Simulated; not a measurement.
Cf LXXXV, configuration [Ne] 3s2 3p2.

Calculated with a radial shooting solver on a logarithmic mesh with Libxc functionals: scalar-relativistic Kohn-Sham, PBE, spin-polarised, spherical densities, point nucleus; open shells are filled with parallel spins first (spin-orbit coupling, left out, can overturn this in heavy ions).

Energy parts (eV):
part                       energy
total                  -625472.90
kinetic                 808004.27
electron-nucleus      -1470684.22
Hartree                  43429.10
exchange-correlation     -6222.06

Orbitals (lengths in bohr, moments of r in powers of bohr; r(90%) holds 90 % of the orbital's charge):
orbital,occ.,eigenvalue (eV),<1/r>,<r^4>,r(90%)
1s up,1,-144270.9,139.1,1.374e-07,0.0231
1s down,1,-144259.6,139.1,1.374e-07,0.0231
2s up,1,-34117.72,33.10,0.00001741,0.0804
2s down,1,-34109.30,33.10,0.00001739,0.0804
2p up,3,-29175.52,26.49,0.00001670,0.0796
2p down,3,-29163.90,26.49,0.00001668,0.0796
3s up,1,-13737.23,12.99,0.0004844,0.184
3s down,1,-13698.00,12.98,0.0004856,0.184
3p up,2,-12320.58,11.14,0.0005585,0.191
3p down,0,-12281.90,11.13,0.0005604,0.191
3d up,0,-11456.12,10.25,0.0003810,0.175
3d down,0,-11424.03,10.26,0.0003809,0.175
4s up,0,-7280.949,6.766,0.005456,0.334
4s down,0,-7265.100,6.762,0.005478,0.334

The highest occupied level is 3p up at -12320.6 eV. Spin moment in Bohr magnetons: 2. The density falls to 0.001 e/bohr^3 at r = 0.41 bohr.

Timing: the run behind this took 0.14 s on one thread (processor not recorded).
